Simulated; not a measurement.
Conformers and stereoisomers of `FCC=CBr`, each relaxed with PBE0-D4/def2-TZVP. CBS adds the triple-zeta coupled-cluster correction to the MP2 limit.

Outer-core shells of Br are correlated without core-valence functions. Scalar relativity is left out up to krypton. Spin–orbit coupling is left out.

Not all of them had a frequency check.

Conformer A:

Z-matrix (Å, degrees):
```
C
C 1 1.485
F 1 1.383 2 109.6
H 1 1.096 2 110.8 3 118.4
H 1 1.092 2 111.6 3 -120.3
C 2 1.322 1 126.9 3 144.3
H 2 1.087 1 115.7 3 -36.7
Br 6 1.882 2 124.1 1 -0.2
H 6 1.081 2 123.3 1 178.9
```

Conformer B:

Cartesian coordinates in Å:
```
F -1.272 1.686 0.618
C -0.603 0.504 0.890
C 0.422 0.243 -0.155
C 0.400 -0.856 -0.889
Br 1.690 -1.262 -2.188
H -0.136 0.618 1.874
H -1.339 -0.303 0.936
H 1.201 0.988 -0.288
H -0.363 -1.619 -0.798
```

Task: Which is lowest in electronic energy at CCSD(T)/CBS (frozen core, def2 sets), and by how much? (An estimate is asked.)

Result: The calculation gave: A; B lies 0.7 kJ/mol higher. Gaps under about 2 kJ/mol don't settle the order.

Task: Give the energies relative to A (kJ/mol) with ωB97X-V/def2-TZVPP, PBE/def2-TZVPP, r2SCAN/def2-TZVPP, HF/def2-TZVPP, SCS-MP2/def2-TZVPP, CCSD(T)/def2-TZVPP, MP2/CBS(def2). (Best estimate.)

Result: Computed: 
| level | B |
| --- | --- |
| ωB97X-V/def2-TZVPP | 0.5 |
| PBE/def2-TZVPP | -0.9 |
| r2SCAN/def2-TZVPP | 0.0 |
| HF/def2-TZVPP | -1.8 |
| SCS-MP2/def2-TZVPP | -1.0 |
| CCSD(T)/def2-TZVPP | -0.2 |
| MP2/CBS(def2) | 0.7 |

Wall-clock times of runs on species here (9 atoms): PBE0-D4/def2-TZVPP single point (2 runs), 2.6 to 2.9 s each; wB97X-V/def2-TZVPP single point (2 runs), 6 to 7 s each; PBE0-D4/def2-TZVP relaxation (2 runs), 31 to 43 s each; PBE0-D4/def2-TZVP vibrational analysis, 1.9 min; CCSD(T)/def2-TZVPP single point (2 runs), 2.2 to 3.1 min each. They ran on 4 threads of AMD EPYC 7B13 or Arm Neoverse V2. The hosts were shared with other jobs. The program was a development build.
